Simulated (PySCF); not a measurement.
Gas-phase reaction: SiI4 + C4H8 (isobutene) → 2 HI + C4H6 (cyclic) + SiI2

Energies from PySCF, thermal terms from the rigid-rotor harmonic-oscillator model, ideal gas at 1 bar. † marks an energy on the PBE0/def2-TZVP geometry and frequencies; other levels use their own. CCSD(T) freezes the core. All species are closed-shell singlets. I: scalar-relativistic def2 core potential, no spin-orbit coupling. CCSD(T) isn't extrapolated to the basis-set limit. The harmonic model lacks anharmonicity and excited electronic states, which grow with temperature; levels with a mode under 35 cm⁻¹ are left out. Internal rotation in C4H8 (isobutene) is treated as a harmonic vibration of one conformer, which makes the entropy rough. Soft modes under 120 cm⁻¹ make the harmonic entropy rough for SiI4, SiI2.

```csv
level,"ΔE electronic, kJ","ΔH°(298 K), kJ","ΔS°(298 K), J/K","ΔG°(1400 K), kJ"
BLYP/def2-TZVP†,392,362,292,-33
CCSD(T)/def2-SVP†,428,397,292,2
HF/def2-TZVP†,441,411,292,16
M06-2X/def2-TZVP†,472,442,292,47
PBE/def2-SVP,424,394,290,1
PBE/def2-TZVP†,440,410,292,14
PBE0/def2-QZVP†,462,432,292,37
PBE0/def2-TZVP,465,434,292,39
r2SCAN/def2-TZVP†,485,454,292,59
LDA/def2-TZVP†,488,458,292,62
ωB97X-V/def2-TZVP†,486,456,292,61
```
ΔH° is lowest at BLYP/def2-TZVP† and highest at LDA/def2-TZVP†. No reference value is set beside these.
